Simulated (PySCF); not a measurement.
2,3,3,3-tetrafluoropropene: full NMR table

| Quantity | Value |
| --- | --- |
| Formula | C3H2F4 |
| SMILES | C=C(F)C(F)(F)F |
| InChI | InChI=1S/C3H2F4/c1-2(4)3(5,6)7/h1H2 |
| Point group of the computed structure | Cs |
| Degrees of unsaturation | 1 |
| Carbon signals | 3 |
| Proton signals | 2 |

Bonds (- single, = double, # triple, : aromatic): C1=C2 1.325 Å, C2-F3 1.326 Å, C2-C4 1.507 Å, C4-F5 1.332 Å, C4-F6 1.332 Å, C4-F7 1.330 Å. C1 carries H8, H9. H8 is cis to F3; H9 is trans to F3.

Relativity neglected, averaged over atoms made equivalent by symmetry, fast rotation or ring inversion, no solvent, a single conformation. PBE0/pcSseg-1 with gauge-including orbitals; spin–spin couplings from B3LYP/pcJ-1; geometry from PBE0-D3(BJ)/def2-SVP; PySCF 2.14.

Referencing at the same level of theory: TMS for 1H, 13C; CFCl3 for 19F.

| carbon | δC, type | δH (multiplicity, J in Hz) | HMBC from (abs. J ≥ 3 Hz) | span of the C tensor (ppm) |
| --- | --- | --- | --- | --- |
| C1 | 102.0, CH2 | H8 5.34 (ddq, 11.8, 3.2, 1.8); H9 5.44 (dd, 37.9, 3.2) | – | 191 |
| C2 | 162.9, C | – | H9, H8 | 163 |
| C4 | 123.2, C | – | H9, H8 | 19 |

Other nuclei:
| atoms | nucleus | environment | δ (ppm) | σ (ppm) |
| --- | --- | --- | --- | --- |
| F5/F6/F7 | 19F | fluorine of a CF3 group | -88.0 | 265.2 |
| F3 | 19F | vinylic fluorine | -117.4 | 294.6 |

Selected couplings (Hz, signed; the shortest-range and largest first, 30 at most; isotopes 13C, 19F, 1H): 1J(C2,F3) -343.8, 1J(C4,F5) -340.7, 1J(C1,H9) 179.4, 1J(C1,H8) 174.2, 1J(C1,C2) 101.1, 1J(C2,C4) 98.0, 2J(C2,F5) 41.3, 2J(F3,C4) 39.8, 2J(C1,F3) 13.1, 2J(C1,C4) 9.3, 2J(H8,H9) -3.2, 3J(F3,H9) 37.9, 3J(F3,F5) -12.5, 3J(F3,H8) 11.8, 3J(C1,F5) 3.3, 4J(F5,H8) 1.8.

Carbon types of the structure: 2 × C, 1 × CH2, which accounts for all hydrogens. δC 162.9: fully substituted alkene carbon; the olefinic region. δC 123.2: CF3 carbon; 3 electronegative neighbours deshield it. δC 102.0: terminal =CH2 carbon; the olefinic region. δH 5.44, 5.34: hydrogen on a terminal =CH2 carbon; a vinylic proton, deshielded by the sp2 carbon and the C=C anisotropy. The protons at 5.34 and 5.44 share a coupling of 3.2 Hz (geminal).

Common functionals overestimate the size of one-bond C–F couplings by tens of Hz; these are unscaled. Multiplet labels drop couplings under 1 Hz and merge nearly equal ones. Shifts are as computed. Against solution values, carbons near 30 ppm lie about +2 ppm off and those near 130 ppm about +5 ppm. Of 1211 compounds with measured shifts, 218 miss one by over three times the rms of a fit or turn the order of signals round; such compounds aren't used in these exercises. Unscaled 19F shifts against computed CFCl3 carry errors that often reach 10 to 50 ppm.

Wall-clock times with 9 atoms in the input: PBE0/pcSseg-1 NMR shielding, 10 s; B3LYP/pcJ-1 indirect spin-spin coupling, 50 s. They ran on one thread (processor not recorded). Each time covers all that its run computed.
